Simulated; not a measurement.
A set of 12 reactions (ligand exchange), with CCSD(T)/CBS values in kJ/mol:

```json
{"reaction": "`N[Si@H](O)O[Si@@H](N)O` + `N[SiH](F)S` → `N[Si@H](F)S[Si@@H](N)O` + `N[SiH](O)O`", "ΔE": "58.7"}
{"reaction": "`CC(Cl)[SiH2]N` + H₂S → `N[SiH2]S` + `CCCl`", "ΔE": "-67.8"}
{"reaction": "`[Br][In]([Br])[Br]` + H–F → `[F][In]([Br])[Br]` + HBr", "ΔE": "84.1"}
{"reaction": "`[SiH3][O][Al]([Cl])[Cl]` + `[CH3][Al]([OH])[SiH3]` → `[CH3][Al]([SiH3])[O][SiH3]` + `[OH][Al]([Cl])[Cl]`", "ΔE": "-0.9"}
{"reaction": "`OB(O)c1ccc[nH]1` + `C[SiH2]O` → `C[SiH2]OB(O)O` + `c1cc[nH]c1`", "ΔE": "-89.4"}
{"reaction": "`[NH2][Ge]([NH2])([Cl])[Cl]` + HCl → `[NH2][Ge]([Cl])([Cl])[Cl]` + NH₃", "ΔE": "-40.9"}
{"reaction": "`O=CSB[SiH3]` + `[OH][AlH2]` → `[AlH2][O][SiH3]` + `BSC=O`", "ΔE": "-124.8"}
{"reaction": "`NB(F)[SeH]` + H–F → `NB(F)F` + H₂Se", "ΔE": "-85.5"}
{"reaction": "`P[Se][SiH2][SeH]` + H–F → `F[SiH2][SeH]` + `P[SeH]`", "ΔE": "-63.1"}
{"reaction": "`[F][SnH]([F])[SiH3]` + `OC(F)(F)F` → `[F][SnH]([F])[O]C(F)(F)F` + SiH₄", "ΔE": "4.8"}
{"reaction": "`C[SiH2][NH][SnH3]` + `OBO` → `OB[O][SnH3]` + `C[SiH2]N`", "ΔE": "-23.3"}
{"reaction": "`[CH3][SnH2][AlH2]` + `NCS` → `[AlH2][NH]CS` + `[CH3][SnH3]`", "ΔE": "-65.2"}
```

Program: an electronic-structure code. Geometries: PBE0-D4/def2-TZVP. ΔE: electronic, gas phase. CBS: MP2 limit from def2 TZ/QZ plus the TZ coupled-cluster correction, frozen cores. This one scheme is used for every species. DFT in def2-TZVPP. B3LYP here is the variant with VWN-RPA as its local correlation; programs differ in this. def2 core potentials past Kr. For Br, Ge, In, Se, Sn outer-core shells are correlated without core-valence functions, which leaves a few kJ/mol of doubt a bond. Scalar relativity is left out up to krypton. One conformer a species, not always the lowest.

Question: Give the mean, mean absolute and largest difference (level minus CCSD(T)/CBS, kJ/mol) for: PBE-D4, r2SCAN-D4, ωB97M-V, B2PLYP, r2SCAN, PBE0, B3LYP, HF/def2-TZVPP, SCS-MP2/def2-TZVPP, CCSD/def2-TZVPP, CCSD(T)/def2-TZVPP, HF/def2-QZVPP, MP2/def2-QZVPP, SCS-MP2/def2-QZVPP. (Best estimate.)

Answer: the program gave:
```csv
level,mean,mean absolute,largest
PBE-D4,2.3,9.1,25.7
r2SCAN-D4,-3.3,5.5,-9.9
ωB97M-V,-3.5,4.2,-10.2
B2PLYP,-4.9,6.0,-15.2
r2SCAN,-3.8,5.9,-10.6
PBE0,0.7,6.5,19.9
B3LYP,-5.9,8.6,-23.0
HF/def2-TZVPP,-10.8,16.2,-36.1
SCS-MP2/def2-TZVPP,-3.4,4.3,-13.1
CCSD/def2-TZVPP,-2.2,4.4,-10.4
CCSD(T)/def2-TZVPP,-1.3,2.7,-6.5
HF/def2-QZVPP,-11.8,17.6,-38.4
MP2/def2-QZVPP,-0.1,3.8,-7.9
SCS-MP2/def2-QZVPP,-3.1,3.9,-13.4
```

The largest T1 diagnostic in the set is 0.018, for `BSC=O` (customary mark 0.02).

CCSD(T)/CBS is a level of theory with its own doubt, and the functionals carry their triple-zeta basis error, so these figures describe this set and don't rank the functionals.

Wall times of runs on species here (2 to 15 atoms): PBE-D4/def2-TZVPP single point (46 runs), 0.2 to 16 s each on 2 to 4 threads, plus one NVIDIA H100 GPU for 5 of the runs; B97M-V/def2-TZVPP single point (36 runs), 0.45 to 33 s each on 2 to 4 threads; MP2/def2-QZVPP single point (35 runs), 4 to 74 s each on 2 to 4 threads, plus one NVIDIA H100 GPU for 5 of the runs; PBE0-D4/def2-TZVP vibrational analysis (36 runs), 1.2 s to 7.7 min each on 2 to 4 threads, plus one NVIDIA H100 GPU for one of the runs. They ran on various AMD EPYC, Arm Neoverse and Intel Xeon processors (where recorded). Some hosts and some GPUs were shared, so the times are rough. The program was a development build.
